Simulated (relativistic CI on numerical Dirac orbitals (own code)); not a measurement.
# Mc⁺: sensitivity of the levels to the model

Base calculation: Dirac-Coulomb-Breit CI, orbitals from a KLI potential per configuration, model QED, valence Slater integrals scaled by 0.85, P86 correlation energy added to each configuration.

Configurations in the expansion (outside the closed core [Rn] 5f14 6d10): 7s2 7p2, 7s2 7p 7d, 7s2 7p 8s, 7s 7p3, 7s2 7d2, 7s2 7p 8p, 7s2 7p 9s, 7s2 7p 8d, 7s2 7p 9p, 7s2 6f2, 7s2 7p 10s, 7s2 7p 6f, 7s2 7p 7f, 7s2 7p 5g, 7s2 7p 9d, 7s2 7p 10p, 7s2 7p 8f, 7p4, 7s 7p2 7d, 7s2 8s2. Levels of other configurations are missing.

The lowest level and the first level of each name with at least 55 % of one term (blank where a level has no safe partner in the second run):

```tsv
Level	Base (cm⁻¹)	Shift (cm⁻¹)
7s2 7p2 3P_0	0.0	0.0
7s2 7p2 3P_1	44697.1	-2.8
7s2 7p2 1D_2	48302.8	+4.1
7s2 7p 8s 3P°_0	84152.6	+1269.2
7s2 7p 8s 3P°_1	84543.0	+1269.0
7s2 7p 8p 3D_1	99056.5	+2365.4
7s2 7p2 3P_2	99419.8	+34.4
7s2 7p 7d 3F°_2	101058.6	+1236.8
7s2 7p 8p 3P_0	101532.4	+2337.6
7s2 7p2 1S_0	108020.0	+43.8
7s2 7p 9s 3P°_0	117359.2
```

For a near-neutral ion this model can misplace configurations by up to about 10,000 cm⁻¹ (more where the count of f electrons changes) and terms by 10 to 25 % of their spread. Rates follow the energies as ν³ (E1, M1) or ν⁵ (E2), so they and the lifetimes can be off by large factors. The fine structure of a lone outer electron comes out too small, for d and f at times inverted, and misplaced configurations move strength between like terms.

Task: One thing was changed in a second run, which moved the levels as shown. Which?
A. self-excluded LDA correlation estimate
B. no correlation estimate
C. one mean potential for all configurations
D. configuration mixing switched off
E. Breit term removed
F. QED terms removed

Result: A. Self-excluded LDA correlation estimate. A correlation estimate moves all levels of a configuration together before mixing; mixed levels move by a weighted share.

LS names give the leading component of a level, which can be under half, so a name can repeat, a term be missing and a line seem to break the LS rules.

Time and hardware: of two timed runs behind this, the shorter needed 4.5 s of wall time and the longer 5 s, on one thread of Arm Neoverse V1 (where recorded). Some hosts were shared, so the times are rough.
